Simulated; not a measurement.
PBE against PBE0 for RuH4. Each level is taken at its own relaxed geometries (where no basis is named, def2-TZVP with def2 ECPs; DFT functionals carry a dispersion term only where D3 is named).

The structure compared is the lowest at PBE0 among those that both levels reach and that pass the checks made (modes over 15 cm⁻¹, clear bonding, no singlet with degenerate open orbitals and, where defined, T1 under 0.022 for singlets or 0.03 for open shells and <S²> within 0.1 of the pure value). Its geometry at PBE0:

```xyz
5

Ru     0.0000     0.0000     0.0000
H     -0.0194     0.0116     1.5548
H      1.4722    -0.0073    -0.5001
H     -0.7234     1.2674    -0.5368
H     -0.7295    -1.2717    -0.5179
```
Charge 0, spin multiplicity 1.

| quantity | PBE | r2SCAN | B3LYP (VWN5) | PBE0 |
|---|---|---|---|---|
| mean Ru–H bond of the singlet (Å) | [?] | 1.556 | 1.565 | 1.555 |
| highest mode of the singlet (cm⁻¹) | [?] | 2208 | 2172 | 2214 |
| harmonic zero-point energy of the singlet (kcal/mol) | [?] | 18.71 | 18.27 | 18.63 |

Estimate the withheld PBE values from the levels shown.


- mean Ru–H bond of the singlet (Å), PBE: 1.567
- highest mode of the singlet (cm⁻¹), PBE: 2145
- harmonic zero-point energy of the singlet (kcal/mol), PBE: 18.09

PBE − PBE0: mean Ru–H bond of the singlet (Å) +0.012; highest mode of the singlet (cm⁻¹) -69; harmonic zero-point energy of the singlet (kcal/mol) -0.54.

From some starts the two end differently, for example:
- multiplicity 5: PBE gives formed H–H, centre four-coordinate with largest angles of 126° and 116°, with a short H···H contact of 0.84 Å (bonds: 1 H–H, 4 H–Ru); an H2 unit (H–H 0.84 Å) sits side-on at Ru (C2v minimum); PBE0 keeps the four Ru–H bonds of the start and forms no H–H bond, four-coordinate with largest angles of 141° and 129° (Cs minimum, +41.2 kcal/mol above the structure compared).

Open shells are unrestricted. Singlets are unrestricted at PBE, r2SCAN, B3LYP (VWN5), PBE0. Only some starts were tried; other isomers or loose complexes may lie lower. Multiplicity 3 is left out (borderline bonding at PBE). Modes are matched by rank, not by symmetry. The multiplicity alone is fixed; the levels may sit in different spatial states. CCSD(T) was run as well, but none of its ends passes the checks.

PBE0 is itself an approximate functional, so these are differences between two approximations. Differences are taken before rounding.
Like structures have the same bonds, angles within 12° and torsions within 30°; open shells and d-metal species must also agree within 0.045 Å and 12 % in the top mode, and such a diatomic may not be both longer by over 0.015 Å and stiffer by over 3 % at one level, to screen out the grossest mismatches of electronic state.
Spin–orbit coupling is left out, which matters for heavy atoms.
Bonds are judged by distance (1.2 times the sum of covalent radii, 1.32 for bridging hydrogen, 1.5 where pieces are held stiffly; atoms across a flat four-ring of two O, N, S or halogen bridges, and doubly bridged s-block atoms, are not joined).
